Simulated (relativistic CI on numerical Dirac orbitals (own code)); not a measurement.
# Energy levels of Ac⁶⁺

Calculated at this level of theory: Dirac-Coulomb-Breit CI, separate exchange-only KLI orbitals for each configuration, model QED (radiative potential, 1s self-energy scaled to tabulated hydrogen-like ionisation energies), unscaled Slater integrals (own radial code, finite nucleus).

CI space (outside the closed core [Xe] 4f14): 5d10 6s2 6p3, 5d10 6s 6p4, 5d10 6s2 6p2 6d, 5d10 6s2 6p2 5f, 5d10 6p5, 5d10 6s2 6p2 6f, 5d10 6s 6p3 6d, 5d10 6s2 6p2 7s, 5d10 6s2 6p 5f 6d, 5d10 6s2 6p2 6g, 5d10 6s2 6p2 7p, 5d10 6s 6p3 5f, 5d10 6s 6p3 6f, 5d10 6s 6p2 5f2, 5d10 6s2 6p2 7d, 5d10 6s2 6p2 8s, 5d10 6p4 5f, 5d10 6s2 6p 5f 7s, 5d10 6s 6p3 6g, 5d9 6s2 6p3 5f, 5d10 6s2 6p 5f 5g, 5d10 6s2 6p 6d 6f, 5d10 6s 6p2 6d2, 5d10 6s2 6p2 8p, 5d10 6s2 6p2 5g, 5d10 6p4 7s, 5d10 6s 6p3 7s, 5d10 6s2 6p 5f2, 5d10 6s2 5f2 6d, 5d10 6s2 5f3, 5d10 6s2 5f2 6f, 5d10 6s 6p 5f2 6d, 5d10 6s2 5f2 7s, 5d10 6s2 6p 6d2, 5d10 6s2 6d3, 5d10 6s2 5f 6d2, 5d10 6s2 6d2 6f, 5d10 6s 6p 6d3, 5d10 6s2 6d2 7s, 5d10 6p3 5f2, 5d10 6p2 5f2 6d, 5d10 6p2 5f3, 5d10 6p2 5f2 6f, 5d10 6p2 5f2 7s, 5d10 6s2 6p 6f2, 5d10 6s2 6d 6f2, 5d10 6s2 5f 6f2, 5d10 6s2 6f3, 5d10 6s 6p 6d 6f2, 5d10 6s2 6f2 7s. Double excitations out of closed p, d and f shells are left out; levels of such configurations are missing from the list, as are those of other unlisted configurations, and high levels can miss mixing partners. These lack a partner that the ground configuration has and come out too high: 5d9 6s2 6p3 5f, 5d10 6s2 6p2 6g, 5d10 6s2 6p2 7p, 5d10 6s 6p3 5f, 5d10 6s 6p3 6f.

The lowest level is 5d10 6s2 6p3 2P°_3/2, with 40 % of that term; Hund's rules for 5d10 6s2 6p3 give 4S° with J = 3/2, of which the calculation keeps J, while another term leads.

```csv
No.,Configuration,Term,J,E (cm⁻¹),%,Landé g
1,5d10 6s2 6p3,2P°,3/2,0.0,40,1.443
2,5d10 6s2 6p3,4S°,3/2,55648.7,49,1.409
3,5d10 6s2 6p3,2D°,5/2,64808.8,96,1.200
4,5d10 6s2 6p3,2P°,1/2,78691.1,97,0.665
5,5d10 6s2 6p3,2P°,3/2,135415.3,55,1.282
6,6p2(3P) 5f,4G°,5/2,141852.5,39,0.827
7,6p2(1S) 5f,2F°,7/2,148637.3,27,1.150
8,6s 6p4(3P),4P,5/2,178331.8,60,1.483
9,6p2(3P) 6d,4F,3/2,179065.3,36,0.829
10,6p2(1D) 5f,2G°,7/2,195554.1,48,0.948
11,6p2(3P) 5f,4G°,5/2,197127.5,42,0.932
12,6p2(3P) 6d,4F,5/2,200270.8,24,1.222
13,6p2(3P) 5f,4G°,9/2,201597.1,73,1.174
14,6p2(3P) 5f,4D°,7/2,202052.4,50,1.191
15,6p2(3P) 5f,4F°,3/2,202258.4,67,0.594
16,6p2(1D) 5f,2G°,9/2,204941.3,51,1.166
17,6p2(3P) 5f,2D°,5/2,205873.0,36,1.194
18,6s 6p4(3P),4P,1/2,206272.4,43,2.287
19,6s 6p4(3P),4P,3/2,208858.5,32,1.189
20,6p2(1D) 5f,2F°,5/2,211297.6,46,1.041
21,6p2(3P) 5f,4G°,11/2,211353.5,51,1.185
22,6p2(1D) 5f,2F°,7/2,211624.2,54,1.152
23,6p2(3P) 5f,4D°,3/2,215148.5,47,1.061
24,6p2(3P) 5f,4D°,1/2,217389.6,60,0.265
25,6p2(3P) 5f,2G°,9/2,218841.5,53,1.036
26,6p2(3P) 5f,2F°,7/2,219413.8,45,1.039
27,6p2(3P) 5f,2D°,3/2,223943.6,66,0.913
28,6p2(3P) 5f,2F°,5/2,224510.8,59,0.960
29,6p2(1D) 6d,2F,5/2,236300.9,46,0.970
30,6p2(3P) 6d,4D,3/2,236376.3,28,0.950
31,6p2(3P) 6d,4D,1/2,236630.9,49,0.757
32,6s 6p4(3P),4P,3/2,237809.6,35,1.419
33,6p2(3P) 7s,4P,1/2,239864.0,38,1.531
34,6p2(3P) 6d,4F,7/2,243130.4,64,1.153
35,6p2(3P) 6d,4D,7/2,245495.5,46,1.265
36,6p2(1D) 6d,2D,5/2,246863.8,27,1.184
37,6p2(1D) 6d,2G,9/2,253030.8,50,1.217
38,6p2(3P) 6d,4P,5/2,256742.2,36,1.329
39,6p2(1D) 6d,2P,1/2,261856.3,41,1.189
40,6p2(3P) 6d,4D,3/2,262509.2,36,1.126
41,6p2(3P) 6d,4P,3/2,264151.5,35,1.358
42,6p2(1D) 5f,2F°,5/2,268117.1,40,0.987
43,6p2(1D) 5f,2F°,7/2,268891.8,30,1.171
44,6p2(1D) 6d,2S,1/2,269117.3,35,1.986
45,6p2(3P) 5f,4F°,9/2,269430.6,45,1.219
```

Energies count from the lowest computed level; ° marks odd parity. Percentages are summed over parent terms; the parents shown are those of the largest component, closed shells are left out there.

The mean weight of the leading LS term, summed over parents, in these 45 levels is 47 %, and that of the leading jj configuration (from the same eigenvectors) 78 %, so jj coupling describes them better and the LS labels are nominal.

At this charge configurations can still be misplaced by up to about 7 % of their energy. Levels and lines within the n = 5 or 6 shells can be off by up to 10 % or somewhat more, and those that change n by about 2 %, since core polarisation is missing. Levels that differ in their count of f electrons can be misplaced by several ten thousand cm⁻¹, since the correlation energy of f electrons is missing or only estimated; rates across such gaps can be off by orders of magnitude.

LS names give the leading component of a level, which can be under half, so a name can repeat, a term be missing and a line seem to break the LS rules.

Time and hardware: the calculation behind this took 27 s of wall time on one thread of Intel Xeon Platinum 8259CL (Skylake/Cascade Lake). The host was shared, so the time is rough.
